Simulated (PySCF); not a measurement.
3-bromostyrene, C8H7Br.
Atom-mapped SMILES: `[CH2:1]=[CH:2][c:3]1[cH:4][cH:5][cH:6][c:7]([Br:8])[cH:9]1` (hydrogens: H10, H11 on C1; H12 on C2; H13 on C4; H14 on C5; H15 on C6; H16 on C9)

Computed by this run: PBE0-D3(BJ)/def2-SVP geometry optimisation, gas phase (PySCF 2.14.0); density fitting, grid level 1; the optimiser is geomeTRIC in internal coordinates, started from a GFN2-xTB structure with every atom displaced at random (about 0.01 Å).

Step 0: E = -78423.4959 eV
```
atom  x, y, z in Å  |  force x, y, z in eV/Å
C1      3.2889    0.0769   -0.5539   -1.868   1.442   0.082
C2      2.4532   -0.9288   -0.3310   -0.195  -0.134   0.036
C3      0.9931   -0.8744   -0.1503    1.757   0.445   0.007
C4      0.3506   -2.0588    0.0857   -3.219   0.410   0.172
C5     -1.0554   -2.0700    0.2611    0.793   0.717   0.017
C6     -1.7709   -0.8737    0.2255    0.302  -0.843  -0.017
C7     -1.0676    0.2976   -0.0014   -0.966   1.026   0.115
Br8    -2.0304    1.9501   -0.0705    0.138  -0.298   0.022
C9      0.2889    0.3261   -0.1656    0.311   0.285  -0.358
H10     2.9175    1.1159   -0.6202    0.155  -0.313  -0.011
H11     4.3193   -0.0422   -0.6753    1.895  -0.401  -0.186
H12     2.8840   -1.9204   -0.2622    0.078  -0.479   0.009
H13     0.8339   -2.9828    0.1172    1.245  -1.594   0.029
H14    -1.5898   -2.9892    0.4568   -0.104  -0.418   0.015
H15    -2.8408   -0.8783    0.3689   -0.412   0.121   0.029
H16     0.7881    1.2744   -0.3543    0.089   0.032   0.037
```

Step 1: E = -78423.6926 eV
```
atom  x, y, z in Å  |  force x, y, z in eV/Å
C1      3.2801    0.1114   -0.5535    0.558  -0.060  -0.061
C2      2.4693   -0.9272   -0.3318   -0.011  -0.075   0.037
C3      1.0163   -0.8816   -0.1443   -0.257  -0.119   0.007
C4      0.3056   -2.0732    0.0818    0.381  -0.280   0.035
C5     -1.0704   -2.0638    0.2775   -0.133  -0.124  -0.040
C6     -1.7865   -0.8720    0.2302   -0.040   0.071   0.051
C7     -1.0888    0.3151    0.0007    0.136  -0.178  -0.025
Br8    -2.0296    1.9409   -0.0724   -0.095   0.160   0.001
C9      0.2895    0.3185   -0.1816   -0.016   0.064   0.001
H10     2.9238    1.1395   -0.6285   -0.068   0.076   0.005
H11     4.3679   -0.0336   -0.6696   -0.386   0.022   0.030
H12     2.9066   -1.9305   -0.2701    0.005   0.025  -0.008
H13     0.8536   -3.0315    0.1104   -0.170   0.347  -0.002
H14    -1.6040   -3.0021    0.4607    0.053   0.063  -0.019
H15    -2.8688   -0.8549    0.3750    0.039  -0.007  -0.007
H16     0.7982    1.2673   -0.3543    0.005   0.014  -0.005
```

Step 2: E = -78423.6979 eV
```
atom  x, y, z in Å  |  force x, y, z in eV/Å
C1      3.3064    0.0923   -0.5560   -0.057   0.082  -0.007
C2      2.4599   -0.9181   -0.3271    0.088  -0.060   0.000
C3      1.0041   -0.8605   -0.1420    0.104  -0.040  -0.002
C4      0.3151   -2.0612    0.0862   -0.028  -0.012  -0.001
C5     -1.0644   -2.0693    0.2699    0.012   0.048  -0.002
C6     -1.7855   -0.8788    0.2300   -0.062   0.006   0.005
C7     -1.1017    0.3169    0.0018    0.026  -0.022  -0.001
Br8    -2.0704    1.9385   -0.0592    0.014  -0.019   0.002
C9      0.2755    0.3392   -0.1826   -0.022  -0.032   0.008
H10     2.9707    1.1303   -0.6328    0.007   0.013  -0.004
H11     4.3786   -0.0860   -0.6780   -0.067  -0.010   0.014
H12     2.8776   -1.9289   -0.2635    0.003  -0.017  -0.003
H13     0.8751   -3.0012    0.1185   -0.026   0.065  -0.002
H14    -1.5882   -3.0115    0.4470   -0.003   0.007   0.000
H15    -2.8668   -0.8715    0.3741   -0.006   0.000  -0.004
H16     0.7769    1.2922   -0.3561    0.017  -0.010  -0.006
```

**Question.** Estimate the geometry and energy of step 3. (The exact step hangs on the optimiser's Hessian estimate; all steps are aligned on step 2, rigid shifts and turns removed.)

**Answer.** E = -78423.6977 eV, largest force 0.167 eV/Å
```
atom  x, y, z in Å  |  force x, y, z in eV/Å
C1      3.2754    0.1096   -0.5549   -0.117  -0.007   0.013
C2      2.4730   -0.9365   -0.3244   -0.048   0.142  -0.018
C3      1.0162   -0.8866   -0.1384    0.018  -0.034   0.025
C4      0.3111   -2.0758    0.0923   -0.111   0.120  -0.031
C5     -1.0709   -2.0660    0.2672    0.017   0.035   0.033
C6     -1.7841   -0.8703    0.2279    0.074  -0.034  -0.032
C7     -1.0809    0.3138   -0.0005   -0.035   0.067   0.009
Br8    -2.0301    1.9514   -0.0613    0.056  -0.069  -0.001
C9      0.2961    0.3179   -0.1827   -0.039   0.036   0.000
H10     2.8974    1.1352   -0.6240    0.042  -0.068   0.000
H11     4.3467   -0.0275   -0.6862    0.150  -0.008  -0.009
H12     2.9149   -1.9374   -0.2668   -0.007   0.007  -0.001
H13     0.8580   -3.0166    0.1300    0.058  -0.131   0.004
H14    -1.6036   -3.0023    0.4420   -0.023  -0.039   0.010
H15    -2.8653   -0.8513    0.3685   -0.011  -0.002  -0.002
H16     0.8089    1.2648   -0.3584   -0.023  -0.012   0.002
```

The energy changes by +0.0002 eV. The first-order estimate −F·Δx gives -0.0108 eV and the mean of the old and new forces, exact on a quadratic surface, -0.0005 eV. The step makes an angle of 72° with the force vector and moves no atom by more than 0.074 Å.

What follows is the cost of the whole optimisation. Time: 2.3 min; peak memory 0.78 GiB. Hardware: an Arm Neoverse V1 with one thread, no GPU, shared host with 32 logical CPUs at a one-minute load of 16.
